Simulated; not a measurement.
Consider the formal exchange of groups at the Se–Si bond: `C[Se][SiH2]O` + `CC=S` → `C[Se]CC=S` + silanol.

Calculated with an electronic-structure code (gas phase, PBE0-D4/def2-TZVP geometries, no zero-point term in ΔE). CCSD(T)/CBS adds triple-zeta CCSD(T) − MP2 to the extrapolated MP2 energy (def2 sets, frozen cores). DFT in def2-TZVPP. B3LYP here is the variant with VWN-RPA as its local correlation; programs differ in this. For Se outer-core shells are correlated without core-valence functions, which leaves a few kJ/mol of doubt a bond. Scalar relativity is left out up to krypton. One conformer a species, not always the lowest.

```tsv
level	ΔE (kJ/mol)	difference from CCSD(T)/CBS
B3LYP-D4	91.4	-3.0
ωB97X-V	96.9	2.5
B2PLYP	93.6	-0.8
PBE	94.4	0.0
B3LYP	96.7	2.3
CCSD/def2-TZVPP	93.8	-0.6
HF/def2-QZVPP	106.3	11.9
HF/CBS(def2)	106.3	11.9
MP2/CBS(def2)	91.0	-3.4
CCSD/CBS(def2)	98.1	3.7
CCSD(T)/CBS	94.4	0
```

Largest T1 diagnostic among the species: 0.016.

In def2-TZVPP, CCSD(T) changes the Hartree–Fock value by −16.3 kJ/mol (the triples alone add −3.7 kJ/mol) and MP2 changes it by −19.7 kJ/mol. From PBE to PBE0 (25 % exact exchange), in def2-TZVPP and without D4, ΔE moves by +5.3 kJ/mol.

CCSD(T)/CBS has its own doubt, a few kJ/mol and more with outer-core shells, so smaller differences from it don't rank the levels.

Wall times of runs on species here (6 to 11 atoms): PBE0-D4/def2-TZVPP single point (4 runs), 1 to 4.8 s each; CCSD(T)/def2-TZVPP single point (4 runs), 5.5 s to 5.9 min each. They ran on 2 to 4 threads of Arm Neoverse V1 or Arm Neoverse V2 (where recorded). Some hosts were shared, and the program was a development build.
